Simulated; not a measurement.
Reactions of CH$_{5}$NSeSi (`[SeH]C1N[SiH2]1`).

Calculated with an electronic-structure code (gas phase, PBE0-D4/def2-TZVP geometries, no zero-point term in ΔE). CCSD(T)/CBS is the MP2 limit (def2-TZVPP, def2-QZVPP) plus CCSD(T) − MP2 in def2-TZVPP, frozen cores. This one scheme is used for every species, atoms too. For atomizations the MP2-based limit and the directly extrapolated one differ by several kJ/mol either way, and by 10 to 25 for some Ge, Se and Sn compounds, so smaller differences from it don't rank the levels. Double bonds are as drawn, so ΔE can hold a change between cis and trans. No spin–orbit coupling; open shells (•) take unrestricted orbitals. Spin–orbit coupling would lower the free atoms: a little for C, Si; clearly for Se. Elements past krypton have def2 core potentials. Bonds to Se, Sn are less sure, by a few kJ/mol each and by 10 to 20 or more in all where they break to atoms, as the def2 sets lack core-valence functions. Scalar relativity is left out up to krypton. One conformer a species, not always the lowest.

Question: Order these by ΔE at CCSD(T)/CBS, lowest first. (Estimate.)
A. `[SeH]C1N[SiH2]1` → C• + 5 H• + N• + Se• + Si•
B. `[SeH]C1N[SiH2]1` + `C=CCl` → `C=C(Cl)[SeH]` + `C1N[SiH2]1`
C. `[SeH]C1N[SiH2]1` + `C[SiH2]C` → `C[SiH](C)[SeH]` + `C1N[SiH2]1`
D. `[SeH]C1N[SiH2]1` + `FBF` → `FB(F)[SeH]` + `C1N[SiH2]1`
E. `[SeH]C1N[SiH2]1` + `B[SiH2][SiH3]` → `[SiH3][SiH2]B[SeH]` + `C1N[SiH2]1`
F. `[SeH]C1N[SiH2]1` + `O/C=C\Cl` → `O/C=C(/Cl)[SeH]` + `C1N[SiH2]1`
G. `[SeH]C1N[SiH2]1` + H–F → `FC1N[SiH2]1` + H₂Se
H. `[SeH]C1N[SiH2]1` + `C[O][SnH3]` → `C[O][SnH2][SeH]` + `C1N[SiH2]1`

Answer: E (-34.6 kcal/mol), H (-30.9 kcal/mol), C (-25.7 kcal/mol), D (-20.3 kcal/mol), B (+2.3 kcal/mol), F (+7.1 kcal/mol), G (+9.1 kcal/mol), A (+688.0 kcal/mol).

Largest T1 diagnostic: 0.014, for `[SiH3][SiH2]B[SeH]`.

Wall times of runs on species here (2 to 12 atoms): PBE0-D4/def2-TZVPP single point (17 runs), 0.15 to 8 s each; PBE0-D4/def2-TZVP relaxation (17 runs), 0.76 to 80 s each; CCSD(T)/def2-QZVPP single point (4 runs), 0.75 to 46 s each; PBE0-D4/def2-TZVP vibrational analysis (17 runs), 1.2 s to 7.6 min each. They ran on 2 to 4 threads of various AMD EPYC, Arm Neoverse and Intel Xeon processors (where recorded). Some hosts were shared, so the times are rough. The program was a development build.
